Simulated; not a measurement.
One change: `B1C[SiH2]C1` becomes `[CH2]1[AlH][CH2][SiH2]1`.

PBE0-D4/def2-TZVP geometries, multiplicity 1.

```
                                          property  `B1C[SiH2]C1`
size of the dipole moment (ωB97M-V/def2-TZVPP) / D           0.88
    zero-point energy (PBE0-D4/def2-TZVP) / kJ/mol          216.4
             HOMO energy (ωB97M-V/def2-TZVPP) / eV         -10.16
                 HOMO energy (PBE/def2-TZVPP) / eV          -6.71
             LUMO energy (ωB97M-V/def2-TZVPP) / eV           0.94
             HOMO–LUMO gap (B3LYP/def2-TZVPP) / eV           6.59
```

Q: What does the change do to each property? (Estimate.)

A: Computed: 
```
                                          property  `[CH2]1[AlH][CH2][SiH2]1`  shift
size of the dipole moment (ωB97M-V/def2-TZVPP) / D                       0.86  -0.02
    zero-point energy (PBE0-D4/def2-TZVP) / kJ/mol                      196.0  -20.4
             HOMO energy (ωB97M-V/def2-TZVPP) / eV                      -9.39   0.77
                 HOMO energy (PBE/def2-TZVPP) / eV                      -6.11   0.60
             LUMO energy (ωB97M-V/def2-TZVPP) / eV                       0.30  -0.64
             HOMO–LUMO gap (B3LYP/def2-TZVPP) / eV                       5.56  -1.03
```

With PBE0 the HOMO rises by 0.68 eV and the LUMO falls by 0.33 eV, so the gap narrows by about 1.01 eV. PBE moves the HOMO by 0.60 eV and ωB97M-V by 0.77 eV. Dipoles are sizes alone; their direction can turn.

B3LYP here is the variant with VWN-RPA as its local correlation; programs differ in this.

Positive LUMOs are unbound, so they and the gaps depend on the basis.

Wall times of runs on species here (11 atoms): PBE0-D4/def2-TZVPP single point (2 runs), 2.9 to 6 s each; B97M-V/def2-TZVPP single point (2 runs), 9.5 to 18 s each; wB97M-V/def2-TZVPP single point (2 runs), 12 to 24 s each; PBE0-D4/def2-TZVP relaxation (2 runs), 17 to 42 s each; PBE0-D4/def2-TZVP vibrational analysis (2 runs), 2.1 to 3.4 min each. They ran on 2 to 4 threads of Arm Neoverse V1 (where recorded). Some hosts were shared, so the times are rough. The program was a development build.
